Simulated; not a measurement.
Two isomers of C2H5GeNO: A = `C[O][GeH2][C]#N`, B = `[OH][GeH2][C]1=CN1`.

Program: an electronic-structure code. Geometries: PBE0-D4/def2-TZVP. ΔE: electronic, gas phase. CCSD(T)/CBS adds triple-zeta CCSD(T) − MP2 to the extrapolated MP2 energy (def2 sets, frozen cores). DFT in def2-TZVPP. B3LYP here is the variant with VWN-RPA as its local correlation; programs differ in this. For Ge outer-core shells are correlated without core-valence functions, which leaves a few kJ/mol of doubt a bond. Scalar relativity is left out up to krypton. One conformer a species, not always the lowest.

(1) Which isomer does CCSD(T)/CBS put lower? Give the gap. (Best estimate.)

(2) Give E(B) − E(A) in kJ/mol with PBE-D4, B3LYP, MP2/def2-TZVPP, CCSD(T)/def2-TZVPP, CCSD/def2-TZVPP, HF/def2-TZVPP, PBE0-D4. (An estimate is asked.)

Largest T1 diagnostic: 0.013.

Answers

(1) The calculation gave: A, by 247.5 kJ/mol.

(2) Computed: PBE-D4 222.0, B3LYP 254.8, MP2/def2-TZVPP 257.0, CCSD(T)/def2-TZVPP 258.9, CCSD/def2-TZVPP 265.1, HF/def2-TZVPP 302.1, PBE0-D4 229.2. None reverses the order clearly.

In def2-TZVPP, CCSD(T) changes the Hartree–Fock value by −43.2 kJ/mol (the triples alone add −6.2 kJ/mol) and MP2 changes it by −45.1 kJ/mol. From PBE to PBE0 (25 % exact exchange), in def2-TZVPP and without D4, E(B) − E(A) moves by +7.0 kJ/mol.

Wall-clock times of runs on species here (10 atoms): PBE-D4/def2-TZVPP single point (2 runs), 2.2 to 2.5 s each; PBE0-D4/def2-TZVPP single point (2 runs), 2.5 to 3.1 s each; PBE0-D4/def2-TZVP vibrational analysis, 2.3 min; CCSD(T)/def2-TZVPP single point (2 runs), 1.9 to 3.6 min each. They ran on 4 threads of Arm Neoverse V1 (where recorded). Some hosts were shared, and the program was a development build.
